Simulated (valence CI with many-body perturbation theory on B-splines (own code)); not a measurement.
## Rf: electric-dipole lines

Level of theory: relativistic CI+MBPT: four valence electrons over a frozen Dirac-Fock core [Rn] 5f14, radial functions for each j: 9 s, 9 p, 10 d, 8 f, 5 g, 3 h, 1 i, with the one-electron correlation potential Σ1 (screened to all orders), the two-electron term Σ2, the three-electron term Σ3, Breit, model QED; selected single and double excitations, second order for the rest, scaled by the run's own slope (own B-spline code, finite nucleus).

For open d shells near neutrality this method errs by about 400 cm⁻¹ on average, and by 1,000 to 3,000 in the worst levels. Among the levels kept, up to 400 cm⁻¹ of a level comes from second order outside the variational space, and about a tenth of that is noise between levels of different J, which matters for small intervals.

Lines 151 to 200 of 231 in falling wavelength, among levels below 4.623 eV, chosen from the strongest by gf and those to the six lowest levels. Wavelengths and rates use the calculated energies, so an error of 400 cm⁻¹ moves a line at 4281 Å by 1.7 % and its rate by three times that or more. Electric multipoles are in the length gauge, E1 and E2 with the static RPA response of the core. Weak lines are less certain than strong ones. Lines between different terms over intervals too small for the method are left out, as are lines whose strength nearly cancels. The highest levels of a list are the least certain.

Names give the largest LS component (configuration and term), which can be under half, so a name can repeat, a term be missing and a line seem to break the LS rules; names also repeat where a configuration has a term twice. Letters in brackets count levels of one name in rising energy.

```
λ vac (Å)                Upper                Lower   A (s⁻¹)  S (a.u.)
     4281   6d 7s2 8s 3D_3 [a]  6d 7s2 7p 3P°_2 [a]  5.23e+06  1.42e+00
     4276      6d3 7s 5P_2 [b]      6d 7s2 7p 3D°_1  5.27e+06  1.02e+00
     4236      6d2 7s 7p 3H°_4         6d2 7s2 1G_4  2.42e+06  8.19e-01
     4181  6d2 7s 7p 5F°_3 [b]         6d2 7s2 3F_4  7.50e+05  1.89e-01
     4171      6d2 7s 7p 3D°_2     6d2 7s2 3P_2 [a]  4.06e+05  7.26e-02
     4171  6d2 7s 7p 5D°_1 [a]     6d2 7s2 3P_2 [a]  1.24e+06  1.34e-01
     4169      6d2 7s 7p 5P°_1         6d2 7s2 3P_1  1.40e+07  1.51e+00
     4125      6d3 7s 5P_2 [a]      6d 7s2 7p 3F°_2  5.48e+05  9.49e-02
     4080       6d 7s2 8s 1D_2      6d 7s2 7p 3F°_3  2.30e+07  3.86e+00
     4077         7s2 7p2 1D_2      6d 7s2 7p 3D°_1  2.74e+06  4.58e-01
     4075          6d3 7s 5P_1      6d 7s2 7p 3F°_2  1.04e+06  1.04e-01
     4055       6d 7s2 8s 1D_2  6d 7s2 7p 3P°_2 [a]  2.01e+07  3.30e+00
     4022  6d2 7s 7p 5F°_3 [b]     6d2 7s2 3P_2 [a]  4.81e+06  1.08e+00
     4018          6d3 7s 3P_1  6d 7s2 7p 3P°_2 [a]  4.92e+06  4.73e-01
     4006      6d2 7s 7p 5F°_4         6d2 7s2 3F_4  3.54e+06  1.01e+00
     4001      6d2 7s 7p 5P°_1     6d2 7s2 3P_2 [a]  9.25e+06  8.78e-01
     3993   6d 7s2 8s 3D_3 [b]      6d 7s2 7p 3F°_3  1.50e+07  3.30e+00
     3991  6d2 7s 7p 5F°_3 [a]         6d2 7s2 3F_3  1.02e+07  2.24e+00
     3990      6d 7s2 7p 1F°_3         6d2 7s2 3F_2  6.26e+05  1.37e-01
     3969   6d 7s2 8s 3D_3 [b]  6d 7s2 7p 3P°_2 [a]  1.36e+07  2.93e+00
     3926          6d3 7s 3P_0      6d 7s2 7p 3D°_1  2.05e+07  6.13e-01
     3849       6d 7s2 8s 3D_1      6d 7s2 7p 3F°_2  2.90e+07  2.44e+00
     3828  6d2 7s 7p 5D°_1 [b]     6d2 7s2 3P_2 [a]  1.86e+05  1.54e-02
     3815      6d2 7s 7p 5D°_2     6d2 7s2 3P_2 [a]  4.44e+05  6.08e-02
     3798  6d2 7s 7p 5D°_1 [a]         6d2 7s2 3P_0  7.37e+06  5.98e-01
     3778      6d2 7s 7p 5F°_1         6d2 7s2 3F_2  2.71e+07  2.16e+00
     3774      6d2 7s 7p 3D°_2         6d2 7s2 3F_3  5.28e+06  7.01e-01
     3770       6d 7s2 8s 3D_2      6d 7s2 7p 3F°_2  3.35e+07  4.42e+00
     3697      6d2 7s 7p 3G°_3         6d2 7s2 3F_4  1.74e+04  3.04e-03
     3678      6d2 7s 7p 3F°_2     6d2 7s2 3P_2 [a]  5.53e+06  6.79e-01
     3672          6d3 7s 5P_3      6d 7s2 7p 3F°_2  5.09e+04  8.71e-03
     3657      6d2 7s 7p 5P°_1         6d2 7s2 3P_0  8.23e+06  5.96e-01
     3652  6d2 7s 7p 5F°_3 [b]         6d2 7s2 3F_3  2.70e+06  4.55e-01
     3643      6d2 7s 7p 5D°_4         6d2 7s2 3F_4  9.47e+06  2.03e+00
     3604         7s2 7p2 3P_1      6d 7s2 7p 3F°_2  5.42e+06  3.75e-01
     3602      6d 7s2 7p 1P°_1         6d2 7s2 3F_2  4.82e+06  3.34e-01
     3595      6d2 7s 7p 5F°_2         6d2 7s2 3F_2  1.19e+07  1.36e+00
     3576  6d2 7s 7p 5G°_5 [b]         6d2 7s2 3F_4  5.20e+06  1.29e+00
     3573      6d2 7s 7p 3G°_3     6d2 7s2 3P_2 [a]  1.28e+06  2.01e-01
     3565      6d2 7s 7p 5D°_3         6d2 7s2 3F_4  2.11e+04  3.30e-03
     3558      6d2 7s 7p 1S°_0         6d2 7s2 3P_1  1.76e+07  3.92e-01
     3550          6d3 7s 3G_3      6d 7s2 7p 3F°_2  2.81e+05  4.34e-02
     3518      6d2 7s 7p 5F°_4         6d2 7s2 3F_3  1.37e+05  2.65e-02
     3512  6d2 7s 7p 5D°_1 [b]         6d2 7s2 3P_0  6.73e+06  4.32e-01
     3504      6d 7s2 8p 3F°_2     6d2 7s2 3P_2 [a]  4.92e+05  5.22e-02
     3480      6d2 7s 7p 5D°_2         6d2 7s2 3F_3  7.32e+05  7.61e-02
     3454      6d2 7s 7p 5S°_2     6d2 7s2 3P_2 [a]  4.69e+06  4.77e-01
     3449      6d2 7s 7p 5D°_3     6d2 7s2 3P_2 [a]  3.18e+06  4.50e-01
     3445      6d2 7s 7p 3H°_4         6d2 7s2 3F_4  3.17e+05  5.75e-02
     3444          6d3 7s 3D_1      6d 7s2 7p 3F°_2  2.21e+07  1.33e+00
```

Timing: a run of the calculation behind this took 12 min of wall time on one thread of Intel Xeon at 2.3 GHz. The host was shared with other jobs.
